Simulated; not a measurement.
Reactions of `SC[O][SnH3]`.

Calculated with an electronic-structure code (gas phase, PBE0-D4/def2-TZVP geometries, no zero-point term in ΔE). CCSD(T)/CBS adds triple-zeta CCSD(T) − MP2 to the extrapolated MP2 energy (def2 sets, frozen cores). This one scheme is used for every species. Functionals use def2-TZVPP. Elements past krypton have def2 core potentials. For Sn outer-core shells are correlated without core-valence functions, which leaves a few kJ/mol of doubt a bond. Each species was taken in one conformer, which may not be the lowest. Close contacts that the SMILES don't draw, and that count in the energies: S···Al 2.56 Å in `[CH3][AlH][O]CS`.

```json
{"reaction": "`SC[O][SnH3]` + `FBOC(F)(F)F` → `FC(F)(F)[O][SnH3]` + `FBOCS`", "ωB97X-V (kJ/mol)": "-36", "CCSD(T)/CBS(def2) (kJ/mol)": "-31"}
{"reaction": "`SC[O][SnH3]` + CH₃SH → `CSCS` + `[OH][SnH3]`", "ωB97X-V (kJ/mol)": "-26", "CCSD(T)/CBS(def2) (kJ/mol)": "-31"}
{"reaction": "`SC[O][SnH3]` + `C=CC[SiH3]` → `C=C[CH2][SnH3]` + `[SiH3]OCS`", "ωB97X-V (kJ/mol)": "-36", "CCSD(T)/CBS(def2) (kJ/mol)": "-39"}
{"reaction": "`SC[O][SnH3]` + CH₃SH → `C[S][SnH3]` + `OCS`", "ωB97X-V (kJ/mol)": "-17", "CCSD(T)/CBS(def2) (kJ/mol)": "-19"}
{"reaction": "`SC[O][SnH3]` + H–F → `[F][SnH3]` + `OCS`", "ωB97X-V (kJ/mol)": "-25", "CCSD(T)/CBS(def2) (kJ/mol)": "-12"}
{"reaction": "`SC[O][SnH3]` + `N[SiH3]` → `[SiH3][NH][SnH3]` + `OCS`", "ωB97X-V (kJ/mol)": "33", "CCSD(T)/CBS(def2) (kJ/mol)": "32"}
{"reaction": "`SC[O][SnH3]` + `[CH3][AlH][OH]` → `[CH3][AlH][O]CS` + `[OH][SnH3]`", "ωB97X-V (kJ/mol)": "-2", "CCSD(T)/CBS(def2) (kJ/mol)": "2"}
{"reaction": "`SC[O][SnH3]` + `[SiH3][SiH3]` → `[SiH3][SiH2][SnH3]` + `OCS`", "ωB97X-V (kJ/mol)": "4", "CCSD(T)/CBS(def2) (kJ/mol)": "2"}
{"reaction": "`SC[O][SnH3]` + `CC([SiH3])BCl` → `C[CH]([SiH3])[SnH3]` + `SCOBCl`", "ωB97X-V (kJ/mol)": "-72", "CCSD(T)/CBS(def2) (kJ/mol)": "-75"}
{"reaction": "`SC[O][SnH3]` + `c1ccccc1` → `[SnH3][c]1ccccc1` + `OCS`", "ωB97X-V (kJ/mol)": "61", "CCSD(T)/CBS(def2) (kJ/mol)": "57"}
```

Largest T1 diagnostic: 0.014, for `[F][SnH3]`.

Wall-clock times of runs on species here (2 to 15 atoms): PBE0-D4/def2-TZVPP single point (25 runs), 0.15 to 28 s each on 2 to 4 threads, plus one NVIDIA H100 GPU for 2 of the runs; CCSD(T)/def2-TZVPP single point (25 runs), 0.25 s to 6.6 min each on 2 to 4 threads, plus one NVIDIA H100 GPU for 2 of the runs. They ran on various AMD EPYC, Arm Neoverse and Intel Xeon processors (where recorded). Some hosts and some GPUs were shared, so the times are rough. The program was a development build.
